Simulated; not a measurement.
# Nudged elastic band run: AlCl2H6NO

input.yaml

```yaml
crystal:
  periodic: [false, false, false]
  atoms:
    - { symbol: Al, position_ang: [-0.605431, 0.578092, -1.127234] }
    - { symbol: H, position_ang: [0.774962, 1.192654, -1.605507] }
    - { symbol: Cl, position_ang: [-0.811155, -1.578378, -1.451624] }
    - { symbol: Cl, position_ang: [-2.412752, 1.688751, -1.504639] }
    - { symbol: H, position_ang: [0.306414, -0.047869, 1.117353] }
    - { symbol: "N", position_ang: [-0.50354, 0.570237, 0.885098] }
    - { symbol: H, position_ang: [2.319254, -0.972946, 0.22004] }
    - { symbol: O, position_ang: [1.573959, -1.300783, 0.74713] }
    - { symbol: H, position_ang: [-1.340054, 0.174861, 1.324362] }
    - { symbol: H, position_ang: [-0.348959, 1.489423, 1.307425] }
    - { symbol: H, position_ang: [1.047302, -1.794142, 0.087596] }
basis:
  gaussian: { orbitals: cc-pVDZ }
hamiltonian:
  xc: r2scan
  dispersion: d4
neb:
  order_check: false
  images: 7
  f_tol: 0.05
  max_iterations: 60
  optimiser: fire
  climbing: true
  final_atoms:
    - { symbol: Al, position_ang: [-0.81401309, 0.34632529, -0.75981256] }
    - { symbol: H, position_ang: [1.02089457, 0.57615905, -1.38162992] }
    - { symbol: Cl, position_ang: [-1.2256496, -1.63398667, -1.43193702] }
    - { symbol: Cl, position_ang: [-1.31226082, 2.00630405, -1.99425074] }
    - { symbol: H, position_ang: [0.92976777, -0.46063637, 1.10942936] }
    - { symbol: "N", position_ang: [-0.72672588, 0.49096634, 1.05538632] }
    - { symbol: H, position_ang: [1.25522824, 0.07785774, -0.7938692] }
    - { symbol: O, position_ang: [1.68120698, -0.91498264, 0.64874033] }
    - { symbol: H, position_ang: [-1.37953969, -0.09921611, 1.5750975] }
    - { symbol: H, position_ang: [-0.76680339, 1.4213418, 1.4743355] }
    - { symbol: H, position_ang: [1.33789491, -1.81023247, 0.49851043] }
  initial_path:
    images:
      - { positions_ang: [[-0.605431, 0.578092, -1.127234], [0.774962, 1.192654, -1.605507], [-0.811155, -1.578378, -1.451624], [-2.412752, 1.688751, -1.504639], [0.306414, -0.047869, 1.117353], [-0.50354, 0.570237, 0.885098], [2.319254, -0.972946, 0.22004], [1.573959, -1.300783, 0.74713], [-1.340054, 0.174861, 1.324362], [-0.348959, 1.489423, 1.307425], [1.047302, -1.794142, 0.087596]] }
      - { positions_ang: [[-0.69572456, 0.51294298, -1.14724733], [0.81321844, 0.81790554, -1.55183886], [-1.16134105, -1.47259079, -1.54387439], [-2.02748458, 1.83435488, -1.55773016], [0.38014374, -0.04191583, 1.09203717], [-0.5589794, 0.46926114, 0.91692738], [2.09877918, -0.8032469, 0.02806479], [1.63386911, -1.03599692, 0.7287124], [-1.29394331, -0.02112836, 1.36811143], [-0.48625193, 1.36924897, 1.36657894], [1.29771435, -1.6289347, 0.30025863]] }
      - { positions_ang: [[-0.78601812, 0.44779397, -1.16726067], [0.85147489, 0.44315707, -1.49817071], [-1.5115271, -1.36680357, -1.63612478], [-1.64221716, 1.97995876, -1.61082133], [0.45387348, -0.03596267, 1.06672135], [-0.61441881, 0.36828527, 0.94875676], [1.87830437, -0.6335478, -0.16391042], [1.69377922, -0.77121084, 0.7102948], [-1.24783262, -0.21711772, 1.41186085], [-0.62354485, 1.24907493, 1.42573288], [1.5481267, -1.46372739, 0.51292126]] }
      - { positions_ang: [[-0.87631168, 0.38264495, -1.187274], [0.88973133, 0.06840861, -1.44450257], [-1.86171315, -1.26101636, -1.72837517], [-1.25694974, 2.12556263, -1.66391249], [0.52760322, -0.0300095, 1.04140552], [-0.66985821, 0.26730941, 0.98058615], [1.65782955, -0.46384871, -0.35588563], [1.75368933, -0.50642476, 0.69187719], [-1.20172193, -0.41310709, 1.45561028], [-0.76083778, 1.1289009, 1.48488682], [1.79853906, -1.29852009, 0.7255839]] }
      - { positions_ang: [[-0.96660524, 0.31749593, -1.20728734], [0.92798778, -0.30633985, -1.39083443], [-2.2118992, -1.15522915, -1.82062556], [-0.87168232, 2.27116651, -1.71700366], [0.60133296, -0.02405633, 1.01608969], [-0.72529762, 0.16633354, 1.01241553], [1.43735473, -0.29414961, -0.54786084], [1.81359944, -0.24163868, 0.67345959], [-1.15561124, -0.60909645, 1.49935971], [-0.8981307, 1.00872687, 1.54404076], [2.04895141, -1.13331278, 0.93824653]] }
      - { positions_ang: [[-0.9284572, 0.32470327, -1.09541864], [0.95121448, -0.08571513, -1.3885333], [-1.9653368, -1.27491853, -1.72345342], [-0.98182694, 2.20495089, -1.78631543], [0.68344166, -0.13320134, 1.03942461], [-0.72565468, 0.24749174, 1.02315823], [1.39182311, -0.20114777, -0.60936293], [1.78050133, -0.40997467, 0.66727978], [-1.21159335, -0.48162636, 1.51829415], [-0.86529888, 1.1118806, 1.52661445], [1.87118728, -1.30254271, 0.8283125]] }
      - { positions_ang: [[-0.89030916, 0.33191061, -0.98354995], [0.97444118, 0.1349096, -1.38623217], [-1.7187744, -1.39460791, -1.62628129], [-1.09197157, 2.13873528, -1.8556272], [0.76555036, -0.24234635, 1.06275953], [-0.72601175, 0.32864994, 1.03390092], [1.34629149, -0.10814593, -0.67086502], [1.74740321, -0.57831066, 0.66109996], [-1.26757547, -0.35415628, 1.5372286], [-0.83246705, 1.21503433, 1.50918813], [1.69342316, -1.47177263, 0.71837848]] }
      - { positions_ang: [[-0.85216113, 0.33911795, -0.87168125], [0.99766787, 0.35553432, -1.38393105], [-1.472212, -1.51429729, -1.52910915], [-1.2021162, 2.07251966, -1.92493897], [0.84765907, -0.35149136, 1.08609444], [-0.72636881, 0.40980814, 1.04464362], [1.30075986, -0.0151441, -0.73236711], [1.71430509, -0.74664665, 0.65492015], [-1.32355758, -0.22668619, 1.55616305], [-0.79963522, 1.31818807, 1.49176182], [1.51565903, -1.64100255, 0.60844446]] }
      - { positions_ang: [[-0.81401309, 0.34632529, -0.75981256], [1.02089457, 0.57615905, -1.38162992], [-1.2256496, -1.63398667, -1.43193702], [-1.31226082, 2.00630405, -1.99425074], [0.92976777, -0.46063637, 1.10942936], [-0.72672588, 0.49096634, 1.05538632], [1.25522824, 0.07785774, -0.7938692], [1.68120698, -0.91498264, 0.64874033], [-1.37953969, -0.09921611, 1.5750975], [-0.76680339, 1.4213418, 1.4743355], [1.33789491, -1.81023247, 0.49851043]] }
```

Command:

```bash
$ dft run input.yaml --threads 4 --pin off --max-ram 5120MiB --backend cpu --events-out ev --progress --plain --runs-dir out
```

Output, in part (warnings, iteration lines):

```
NEB end point (image 0): max|allowed force component| = 1.766e-2 eV/Å (the criterion of neb.relax_end_points is 1.000e-2)
NEB end point (image 8): max|allowed force component| = 1.493e-2 eV/Å (the criterion of neb.relax_end_points is 1.000e-2)
NEB iter   1: max|band force component| = 2.844e1 eV/Å  barrier→ = 5.2416 eV  barrier← = 4.1596 eV  Δτ_max = 0.2000 Å  (254 SCF iters)
NEB iter   2: max|band force component| = 5.829e0 eV/Å  barrier→ = 1.8603 eV  barrier← = 0.7783 eV  Δτ_max = 0.0895 Å  (231 SCF iters)
NEB iter   3: max|band force component| = 2.079e0 eV/Å  barrier→ = 1.4938 eV  barrier← = 0.4118 eV  Δτ_max = 0.1160 Å  (214 SCF iters)
NEB iter   4: max|band force component| = 1.078e1 eV/Å  barrier→ = 1.2661 eV  barrier← = 0.1840 eV  Δτ_max = 0.0407 Å  (217 SCF iters)
NEB iter   5: max|band force component| = 3.498e0 eV/Å  barrier→ = 1.2516 eV  barrier← = 0.1695 eV  Δτ_max = 0.0525 Å  (222 SCF iters)
NEB iter   6: max|band force component| = 2.615e0 eV/Å  barrier→ = 1.2316 eV  barrier← = 0.1496 eV  Δτ_max = 0.0024 Å  (220 SCF iters)
NEB iter   7: max|band force component| = 2.455e0 eV/Å  barrier→ = 1.2302 eV  barrier← = 0.1482 eV  Δτ_max = 0.0046 Å  (157 SCF iters)
NEB iter   8: max|band force component| = 2.135e0 eV/Å  barrier→ = 1.2275 eV  barrier← = 0.1455 eV  Δτ_max = 0.0065 Å  (184 SCF iters)
NEB iter   9: max|band force component| = 1.664e0 eV/Å  barrier→ = 1.2234 eV  barrier← = 0.1414 eV  Δτ_max = 0.0078 Å  (188 SCF iters)
NEB iter  10: max|band force component| = 1.460e0 eV/Å  barrier→ = 1.2182 eV  barrier← = 0.1361 eV  Δτ_max = 0.0085 Å  (188 SCF iters)
NEB iter  11: max|band force component| = 1.399e0 eV/Å  barrier→ = 1.2117 eV  barrier← = 0.1296 eV  Δτ_max = 0.0090 Å  (187 SCF iters)
NEB iter  12: max|band force component| = 1.375e0 eV/Å  barrier→ = 1.2040 eV  barrier← = 0.1220 eV  Δτ_max = 0.0114 Å  (202 SCF iters)
NEB iter  13: max|band force component| = 1.327e0 eV/Å  barrier→ = 1.1943 eV  barrier← = 0.1122 eV  Δτ_max = 0.0015 Å  (201 SCF iters)
NEB iter  14: max|band force component| = 1.317e0 eV/Å  barrier→ = 1.1928 eV  barrier← = 0.1108 eV  Δτ_max = 0.0030 Å  (156 SCF iters)
NEB iter  15: max|band force component| = 1.298e0 eV/Å  barrier→ = 1.1900 eV  barrier← = 0.1080 eV  Δτ_max = 0.0044 Å  (168 SCF iters)
NEB iter  16: max|band force component| = 1.266e0 eV/Å  barrier→ = 1.1857 eV  barrier← = 0.1037 eV  Δτ_max = 0.0059 Å  (182 SCF iters)
NEB iter  17: max|band force component| = 1.219e0 eV/Å  barrier→ = 1.1813 eV  barrier← = 0.0992 eV  Δτ_max = 0.0073 Å  (185 SCF iters)
NEB iter  18: max|band force component| = 1.155e0 eV/Å  barrier→ = 1.1799 eV  barrier← = 0.0978 eV  Δτ_max = 0.0086 Å  (195 SCF iters)
NEB iter  19: max|band force component| = 1.071e0 eV/Å  barrier→ = 1.1783 eV  barrier← = 0.0962 eV  Δτ_max = 0.0109 Å  (194 SCF iters)
NEB iter  20: max|band force component| = 9.519e-1 eV/Å  barrier→ = 1.1763 eV  barrier← = 0.0942 eV  Δτ_max = 0.0134 Å  (186 SCF iters)
NEB iter  21: max|band force component| = 8.160e-1 eV/Å  barrier→ = 1.1739 eV  barrier← = 0.0919 eV  Δτ_max = 0.0161 Å  (203 SCF iters)
NEB iter  22: max|band force component| = 7.734e-1 eV/Å  barrier→ = 1.1711 eV  barrier← = 0.0891 eV  Δτ_max = 0.0187 Å  (207 SCF iters)
NEB iter  23: max|band force component| = 7.893e-1 eV/Å  barrier→ = 1.1680 eV  barrier← = 0.0859 eV  Δτ_max = 0.0211 Å  (208 SCF iters)
NEB iter  24: max|band force component| = 7.611e-1 eV/Å  barrier→ = 1.1645 eV  barrier← = 0.0825 eV  Δτ_max = 0.0235 Å  (208 SCF iters)
NEB iter  25: max|band force component| = 7.438e-1 eV/Å  barrier→ = 1.1609 eV  barrier← = 0.0789 eV  Δτ_max = 0.0277 Å  (206 SCF iters)
NEB iter  26: max|band force component| = 9.264e-1 eV/Å  barrier→ = 1.1573 eV  barrier← = 0.0753 eV  Δτ_max = 0.0320 Å  (206 SCF iters)
NEB iter  27: max|band force component| = 1.145e0 eV/Å  barrier→ = 1.1539 eV  barrier← = 0.0719 eV  Δτ_max = 0.0382 Å  (213 SCF iters)
NEB iter  28: max|band force component| = 1.344e0 eV/Å  barrier→ = 1.1510 eV  barrier← = 0.0690 eV  Δτ_max = 0.0545 Å  (210 SCF iters)
NEB iter  29: max|band force component| = 1.303e0 eV/Å  barrier→ = 1.1487 eV  barrier← = 0.0667 eV  Δτ_max = 0.0734 Å  (209 SCF iters)
NEB iter  30: max|band force component| = 1.407e0 eV/Å  barrier→ = 1.1473 eV  barrier← = 0.0652 eV  Δτ_max = 0.0851 Å  (209 SCF iters)
NEB iter  31: max|band force component| = 2.534e0 eV/Å  barrier→ = 1.1469 eV  barrier← = 0.0648 eV  Δτ_max = 0.0787 Å  (209 SCF iters)
NEB iter  32: max|band force component| = 1.720e0 eV/Å  barrier→ = 1.1480 eV  barrier← = 0.0660 eV  Δτ_max = 0.0995 Å  (213 SCF iters)
NEB iter  33: max|band force component| = 1.276e0 eV/Å  barrier→ = 1.1514 eV  barrier← = 0.0694 eV  Δτ_max = 0.0971 Å  (211 SCF iters)
NEB iter  34: max|band force component| = 2.502e0 eV/Å  barrier→ = 1.1580 eV  barrier← = 0.0760 eV  Δτ_max = 0.0541 Å  (210 SCF iters)
NEB iter  35: max|band force component| = 1.158e0 eV/Å  barrier→ = 1.1584 eV  barrier← = 0.0763 eV  Δτ_max = 0.0500 Å  (201 SCF iters)
NEB iter  36: max|band force component| = 2.102e0 eV/Å  barrier→ = 1.1588 eV  barrier← = 0.0768 eV  Δτ_max = 0.0645 Å  (212 SCF iters)
NEB iter  37: max|band force component| = 7.072e-1 eV/Å  barrier→ = 1.1588 eV  barrier← = 0.0767 eV  Δτ_max = 0.0703 Å  (209 SCF iters)
NEB iter  38: max|band force component| = 1.225e0 eV/Å  barrier→ = 1.1565 eV  barrier← = 0.0745 eV  Δτ_max = 0.0236 Å  (207 SCF iters)
NEB iter  39: max|band force component| = 5.876e-1 eV/Å  barrier→ = 1.1547 eV  barrier← = 0.0727 eV  Δτ_max = 0.0282 Å  (199 SCF iters)
NEB iter  40: max|band force component| = 1.619e0 eV/Å  barrier→ = 1.1504 eV  barrier← = 0.0683 eV  Δτ_max = 0.0316 Å  (213 SCF iters)
NEB iter  41: max|band force component| = 5.252e-1 eV/Å  barrier→ = 1.1475 eV  barrier← = 0.0655 eV  Δτ_max = 0.0283 Å  (200 SCF iters)
NEB iter  42: max|band force component| = 1.350e0 eV/Å  barrier→ = 1.1404 eV  barrier← = 0.0583 eV  Δτ_max = 0.0261 Å  (213 SCF iters)
NEB iter  43: max|band force component| = 5.298e-1 eV/Å  barrier→ = 1.1355 eV  barrier← = 0.0535 eV  Δτ_max = 0.0195 Å  (188 SCF iters)
NEB iter  44: max|band force component| = 1.457e0 eV/Å  barrier→ = 1.1231 eV  barrier← = 0.0411 eV  Δτ_max = 0.0290 Å  (199 SCF iters)
NEB iter  45: max|band force component| = 5.226e-1 eV/Å  barrier→ = 1.1156 eV  barrier← = 0.0335 eV  Δτ_max = 0.0246 Å  (185 SCF iters)
NEB iter  46: max|band force component| = 1.250e0 eV/Å  barrier→ = 1.1163 eV  barrier← = 0.0343 eV  Δτ_max = 0.0244 Å  (198 SCF iters)
NEB iter  47: max|band force component| = 6.028e-1 eV/Å  barrier→ = 1.1166 eV  barrier← = 0.0345 eV  Δτ_max = 0.0236 Å  (187 SCF iters)
NEB iter  48: max|band force component| = 1.354e0 eV/Å  barrier→ = 1.1170 eV  barrier← = 0.0350 eV  Δτ_max = 0.0272 Å  (198 SCF iters)
NEB iter  49: max|band force component| = 8.199e-1 eV/Å  barrier→ = 1.1172 eV  barrier← = 0.0352 eV  Δτ_max = 0.0315 Å  (184 SCF iters)
NEB iter  50: max|band force component| = 1.169e0 eV/Å  barrier→ = 1.1176 eV  barrier← = 0.0356 eV  Δτ_max = 0.0228 Å  (200 SCF iters)
NEB iter  51: max|band force component| = 1.060e0 eV/Å  barrier→ = 1.1177 eV  barrier← = 0.0357 eV  Δτ_max = 0.0407 Å  (184 SCF iters)
NEB iter  52: max|band force component| = 1.281e0 eV/Å  barrier→ = 1.1180 eV  barrier← = 0.0360 eV  Δτ_max = 0.0256 Å  (184 SCF iters)
NEB iter  53: max|band force component| = 1.186e0 eV/Å  barrier→ = 1.1181 eV  barrier← = 0.0361 eV  Δτ_max = 0.0471 Å  (183 SCF iters)
NEB iter  54: max|band force component| = 1.112e0 eV/Å  barrier→ = 1.1184 eV  barrier← = 0.0363 eV  Δτ_max = 0.0219 Å  (186 SCF iters)
NEB iter  55: max|band force component| = 1.039e0 eV/Å  barrier→ = 1.1184 eV  barrier← = 0.0364 eV  Δτ_max = 0.0432 Å  (182 SCF iters)
NEB iter  56: max|band force component| = 1.206e0 eV/Å  barrier→ = 1.1186 eV  barrier← = 0.0365 eV  Δτ_max = 0.0238 Å  (184 SCF iters)
NEB iter  57: max|band force component| = 7.092e-1 eV/Å  barrier→ = 1.1186 eV  barrier← = 0.0366 eV  Δτ_max = 0.0311 Å  (182 SCF iters)
NEB iter  58: max|band force component| = 1.049e0 eV/Å  barrier→ = 1.1187 eV  barrier← = 0.0367 eV  Δτ_max = 0.0202 Å  (184 SCF iters)
NEB iter  59: max|band force component| = 4.663e-1 eV/Å  barrier→ = 1.1187 eV  barrier← = 0.0367 eV  CI = image 7  Δτ_max = 0.0210 Å  (183 SCF iters)
NEB iter  60: max|band force component| = 1.133e0 eV/Å  barrier→ = 1.1186 eV  barrier← = 0.0366 eV  CI = image 7  Δτ_max = 0.0221 Å  (187 SCF iters)
Error: NEB band did not converge after 60 iterations: max|band force component| = 1.13e0 eV/Å (threshold 5.0e-2); raise `neb.max_iterations` in a new run, which can start from the last band evaluated (`neb.initial_path`, with `crystal.atoms` and `neb.final_atoms` set to its first and last images), …
```

The run ended unconverged. The band didn't meet its force threshold, so its energies are provisional: the largest band force was still 1.13 eV/Å, and over the last iterations the top stayed at 1.12 eV. The orbitals stay closed-shell, which can raise the energy where a bond breaks towards radicals; this wasn't checked here.

Final band (atoms are numbered from 1 in the order of the input):

| image | path coordinate (Å) | energy (kcal/mol) | H5–N6 (Å) | H7–O8 (Å) | H2–H7 (Å) |
| --- | --- | --- | --- | --- | --- |
| 0 | 0.00 | 0.0 | 1.04 | 0.97 | 3.23 |
| 1 | 1.21 | 1.1 | 1.04 | 0.97 | 2.27 |
| 2 | 2.43 | 2.6 | 1.05 | 0.98 | 1.80 |
| 3 | 3.69 | 3.2 | 1.05 | 0.98 | 1.79 |
| 4 | 4.95 | 3.9 | 1.04 | 0.97 | 2.12 |
| 5 | 6.25 | 4.5 | 1.01 | 0.97 | 2.17 |
| 6 | 7.44 | 9.2 | 1.09 | 1.01 | 1.35 |
| 7 | 8.58 | 25.8 | 1.75 | 1.61 | 0.84 |
| 8 | 9.67 | 25.0 | 1.91 | 1.80 | 0.81 |

Run time: 30 min on 4 threads of Arm Neoverse N1, with other jobs on the host, peak memory 0.26 GiB.
